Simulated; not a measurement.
Start from `C#C[SiH2][GeH3]` and change one atom or group to get `C#C[SiH2]CC`.

PBE0-D4/def2-TZVP geometries, multiplicity 1. Each molecule was computed in one conformer, which needn't be the lowest.

Scalar relativity is left out up to krypton.

```csv
property,`C#C[SiH2][GeH3]`
LUMO energy (ωB97M-V/def2-TZVPP) / eV,1.56
LUMO energy (PBE0/def2-TZVPP) / eV,-0.33
HOMO–LUMO gap (PBE/def2-TZVPP) / eV,5.49
size of the dipole moment (B3LYP/def2-TZVPP) / D,0.42
LUMO energy (B3LYP/def2-TZVPP) / eV,-0.54
size of the dipole moment (PBE/def2-TZVPP) / D,0.39
```

(1) What does the change do to each property? (An estimate is asked.)

Results:

(1) The calculation gave: 
| property | `C#C[SiH2]CC` | shift |
| --- | --- | --- |
| LUMO energy (ωB97M-V/def2-TZVPP) / eV | 1.85 | 0.29 |
| LUMO energy (PBE0/def2-TZVPP) / eV | -0.02 | 0.31 |
| HOMO–LUMO gap (PBE/def2-TZVPP) / eV | 5.86 | 0.37 |
| size of the dipole moment (B3LYP/def2-TZVPP) / D | 0.85 | 0.43 |
| LUMO energy (B3LYP/def2-TZVPP) / eV | -0.24 | 0.30 |
| size of the dipole moment (PBE/def2-TZVPP) / D | 0.90 | 0.51 |

With PBE0 the HOMO falls by 0.19 eV and the LUMO rises by 0.31 eV, so the gap widens by about 0.50 eV. PBE moves the HOMO by -0.09 eV and ωB97M-V by -0.36 eV. Dipoles are sizes alone; their direction can turn.

B3LYP here is the variant with VWN-RPA as its local correlation; programs differ in this.

Positive LUMOs are unbound, so they and the gaps depend on the basis.

Wall-clock times of runs on species here (10 to 13 atoms): PBE0-D4/def2-TZVPP single point (2 runs), 3.1 to 4.7 s each; B97M-V/def2-TZVPP single point, 7.5 s; wB97M-V/def2-TZVPP single point (2 runs), 13 to 18 s each; PBE0-D4/def2-TZVP relaxation (2 runs), 23 to 28 s each; PBE0-D4/def2-TZVP vibrational analysis, 2 min. They ran on 4 threads of Arm Neoverse N1 or Arm Neoverse V2 (where recorded). Some hosts were shared, so the times are rough. The program was a development build.
